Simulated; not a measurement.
One start relaxed at several levels (unnamed code in def2-TZVP; correlated levels with the program's default frozen cores; the program runs unrestricted): [GaH2]+, multiplicity 3.

```xyz
3

Ga     0.0115     0.0108     0.0100
H      0.2717    -1.5368     0.0737
H     -0.2832     1.5259    -0.0837
```
Charge +1, spin multiplicity 3.

CCSD(T) started from a stationary point reached with PBE0/def2-TZVP. Bonds are judged by distance (1.2 times the sum of covalent radii, 1.32 for bridging hydrogen, 1.5 where pieces are held stiffly; atoms across a flat four-ring of two O, N, S or halogen bridges, and doubly bridged s-block atoms, are not joined).

The multiplicity alone is fixed; the levels may sit in different spatial states.

| level | first stationary point | lowering from it (kcal/mol) | final structure | point group | Ga–H bonds (Å) | lowest mode (cm⁻¹) | rough cost (core-s, shared machine) |
|---|---|---|---|---|---|---|---|
| PBE | minimum | 0.0 | same bonds, bent, 73°, with the ligands H···H only 2.14 Å apart | C2v | 1.793 to 1.794 | 612 | 30 |
| r2SCAN | minimum | 0.0 | same bonds, bent, 72°, with the ligands H···H only 2.08 Å apart | C2v | 1.759 to 1.760 | 657 | 60 |
| B3LYP (VWN5) | minimum | 0.0 | same bonds, bent, 74°, with the ligands H···H only 2.15 Å apart | C2v | 1.791 to 1.794 | 631 | 40 |
| PBE0 | minimum | 0.0 | same bonds, bent, 72°, with the ligands H···H only 2.07 Å apart | C2v | 1.767 to 1.768 | 654 | 30 |
| CCSD(T) | minimum | 0.0 | same bonds, bent, 72° | C2v | (withheld) | (withheld) | 200 (from a pre-relaxed start) |

Task: Estimate the withheld CCSD(T) entries.

Result: 
- CCSD(T), Ga–H bonds (Å): 1.760
- CCSD(T), lowest mode (cm⁻¹): 661

PBE: At this level the state lies 66.5 kcal/mol above the end found at multiplicity 1.
PBE, B3LYP (VWN5), PBE0: At the end point <S²> = 2.01.
r2SCAN: At this level the state lies 64.4 kcal/mol above the end found at multiplicity 1.
r2SCAN: At the end point <S²> = 2.02.
B3LYP (VWN5), PBE0: At this level the state lies 67.8 kcal/mol above the end found at multiplicity 1.
CCSD(T): At this level the state lies 71.8 kcal/mol above the end found at multiplicity 1.
CCSD(T): At the end point <S²> of the reference = 2.05.
